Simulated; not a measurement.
A geometry relaxed with PBE0-D4/def2-TZVP, charge 0, multiplicity 1:

```xyz
7

O     -0.8649    -0.9007     0.8367
Si    -0.0052     0.4101     0.3480
S      0.6687     0.2822    -1.6715
H     -1.6006    -1.1750     0.2863
H      1.1253     0.4862     1.2969
H     -0.8124     1.6557     0.3506
H      1.4891    -0.7584    -1.4471
```

**Question.** Write the SMILES and the bond lengths and angles.

**Answer.** `O[SiH2]S`
Bonded distances (Å): O1–Si2 1.642, O1–H4 0.959, Si2–S3 2.133, Si2–H5 1.478, Si2–H6 1.484, S3–H7 1.344. Bond angles (°): Si2–O1–H4 117.3, O1–Si2–S3 113.5, O1–Si2–H5 104.5, O1–Si2–H6 112.6, S3–Si2–H5 111.7, S3–Si2–H6 102.9, H5–Si2–H6 111.8, Si2–S3–H7 94.7.
